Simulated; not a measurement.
Several starts with the same atoms were relaxed. ZrH3. Multiplicity 2 throughout.

Calculation: PBE/def2-TZVP with def2 ECPs, unrestricted as run.

|  | start | first stationary point | final structure | point group | ΔE (kcal/mol) |
|---|---|---|---|---|---|
| A | pyramidal, angles summing to 284° | minimum | same bonds, pyramidal, angles summing to 347° | C3v | 0.0 |
| B | T-shaped | first-order saddle (D3h; trigonal planar; against the end: another conformation or arrangement) | same bonds, pyramidal, angles summing to 347° | C3v | 0.0 |
| C | trigonal planar | first-order saddle (D3h; trigonal planar; against the end: another conformation or arrangement) | same bonds, pyramidal, angles summing to 347° | C3v | 0.0 |

A symmetric start tends to keep its symmetry and may stop on a saddle point; such points were followed down their imaginary modes. ΔE is the electronic energy of the final structure above the lowest one found. Bonds are judged by distance (1.2 times the sum of covalent radii, 1.32 for bridging hydrogen, 1.5 where pieces are held stiffly; atoms across a flat four-ring of two O, N, S or halogen bridges, and doubly bridged s-block atoms, are not joined). These are local relaxations, not a global search.
Spin–orbit coupling is left out, which matters for heavy atoms. The multiplicity was held at 2; other spin states were not compared, and one may lie lower.
